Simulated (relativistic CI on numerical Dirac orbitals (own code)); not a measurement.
# Fl⁸⁸⁺: sensitivity of the levels to the model

Base calculation: Dirac-Coulomb-Breit CI, KLI orbitals optimised for each configuration, model QED (radiative potential, 1s self-energy scaled to tabulated hydrogen-like ionisation energies up to Z = 110 and extrapolated), unscaled Slater integrals.

CI space (outside the closed core [Ne]): 3s2.3p6.3d8, 3s2.3p5.3d9, 3s2.3p4.3d10, 3s.3p6.3d9, 3p6.3d10, 3s2.3p6.3d7.4s, 3s.3p5.3d10, 3s2.3p6.3d7.4p, 3s2.3p6.3d7.4d, 3s2.3p4.3d9.4s, 3s2.3p5.3d8.4s, 3s2.3p6.3d7.4f, 3s2.3p6.3d6.4s2, 3s2.3p4.3d9.4p, 3s2.3p6.3d6.4s.4p, 3s2.3p5.3d8.4p, 3s2.3p4.3d9.4d, 3s2.3p6.3d6.4s.4d, 3s2.3p6.3d7.5s, 3s2.3p6.3d6.4p2, 3s2.3p5.3d7.4s2, 3s2.3p5.3d8.4d, 3s.3p5.3d9.4s, 3s2.3p6.3d7.5p, 3s2.3p5.3d8.4f, 3s2.3p6.3d6.4p.4d, 3s2.3p5.3d7.4s.4p, 3s2.3p6.3d7.5d, 3s.3p5.3d9.4p, 3s.3p6.3d8.4s, 3s2.3p6.3d7.5f, 3s2.3p6.3d7.5g, 3s.3p5.3d9.4d, 3s2.3p4.3d8.4s2, 3s.3p6.3d8.4p, 3s2.3p6.3d7.6s. Levels of other configurations are missing.

Variants: (1) valence Slater integrals scaled by 0.9; (2) QED terms removed. Shifts of the energy above 3s2.3p6.3d8 3F_4, in eV, for the lowest level and the first level of each name with at least 55 % of one term (blank where a level changes its place among those of its configuration and J or its character, or is not in the variant):

| Level | Base | Δ(1) | Δ(2) |
| --- | --- | --- | --- |
| 3s2.3p6.3d8 3F_4 | 0.00 | 0.00 | 0.00 |
| 3s2.3p6.3d8 1S_0 | 56.26 | -4.74 | +0.01 |
| 3s2.3p6.3d8 3F_3 | 518.58 | +0.53 | -0.98 |
| 3s2.3p6.3d8 1G_4 | 541.33 | -2.09 | -0.98 |
| 3s2.3p6.3d8 3P_1 | 547.45 | -1.93 | -0.98 |
| 3s2.3p6.3d8 3F_2 | 1049.75 | -0.16 | -1.96 |
| 3s2.3p6.3d8 3P_0 | 1094.56 | -4.17 | -1.95 |
| 3s2.3p5.3d9 3F°_4 | 1175.51 | +3.02 | +5.49 |
| 3s2.3p5.3d9 3D°_3 | 1221.60 | -1.36 | +5.50 |
| 3s2.3p5.3d9 1P°_1 | 1242.14 | -3.12 | +5.51 |
| 3s2.3p5.3d9 3P°_0 | 1735.90 | -1.23 | +4.52 |
| 3s2.3p4.3d10 3P_2 | 2407.65 | -0.50 | +10.57 |
| 3s2.3p4.3d10 1S_0 | 2444.98 | -4.09 | +10.56 |
| 3s2.3p6.3d7.4s 5F_4 | 4718.60 | +1.75 | -10.24 |
| 3s.3p6.3d9 3D_3 | 4737.99 | +0.42 | +25.30 |
| 3s2.3p6.3d7.4s 3H_6 | 4739.59 | -1.14 | -10.24 |
| 3s2.3p6.3d7.4s 1H_5 | 4744.21 | -1.48 | -10.23 |
| 3s2.3p6.3d7.4s 3P_0 | 4747.97 | -0.88 | -10.22 |
| 3s.3p6.3d9 1D_2 | 4762.45 | -1.66 | +25.27 |
| 3s2.3p5.3d9 3F°_2 | 4766.30 | +0.20 | +5.93 |
| 3s2.3p6.3d7.4s 3F_2 | 4766.55 | -2.86 | -10.24 |
| 3s2.3p6.3d7.4s 3D_1 | 4800.06 | -5.75 | -10.22 |

At this charge energies of transitions that change n are usually good to better than 1 %, and those within a shell (Δn = 0) to a few per cent.

Ionisation energy from the two ground configurations alone: base 13261.7 eV.

LS names give the leading component of a level, which can be under half, so a name can repeat, a term be missing and a line seem to break the LS rules.

Timing: 3 timed runs behind this needed 9.6 to 16 s of wall time each, on one thread (processor not recorded).
